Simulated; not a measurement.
All-electron atom: Fm LXXXI in [Ar] 3d2. Method: scalar-relativistic Kohn-Sham, PBE, spin-unpolarised, spherical densities, point nucleus; computed with a radial shooting solver on a logarithmic mesh with Libxc functionals.

Unscreened Slater integrals over Kohn-Sham orbitals (cm^-1).

\begin{tabular}{lr}
integral & value \\ \hline
F0(3d,3d) & 1719900 \\
F2(3d,3d) & 890800 \\
F4(3d,3d) & 576760 \\
F0(3d,3p) & 1603500 \\
F2(3d,3p) & 768270 \\
G1(3d,3p) & 816730 \\
G3(3d,3p) & 548650 \\
F0(3d,3s) & 1633900 \\
G2(3d,3s) & 687830 \\
F0(3d,2p) & 2172600 \\
F2(3d,2p) & 661050 \\
G1(3d,2p) & 627700 \\
G3(3d,2p) & 361070 \\
F0(3p,3p) & 1539500 \\
F2(3p,3p) & 763310 \\
F0(3p,3s) & 1560900 \\
G1(3p,3s) & 1014900 \\
F0(3p,2p) & 2044700 \\
F2(3p,2p) & 527040 \\
G0(3p,2p) & 215600 \\
G2(3p,2p) & 237840 \\
F0(3s,3s) & 1587100 \\
F0(3s,2p) & 2066500 \\
G1(3s,2p) & 223000 \\
F0(2p,2p) & 4196100 \\
F2(2p,2p) & 1963400 \\
\end{tabular}

Derived for the open shells (J is the average intra-shell exchange parameter used in DFT+U). 3d: Racah B = F2/49 - 5 F4/441 = 11640 cm^-1, C = 35 F4/441 = 45770 cm^-1, C/B = 3.93, F4/F2 = 0.647, J = (F2 + F4)/14 = 104800 cm^-1.

Cost: the run behind this took 0.08 s of wall time on one thread (processor not recorded).
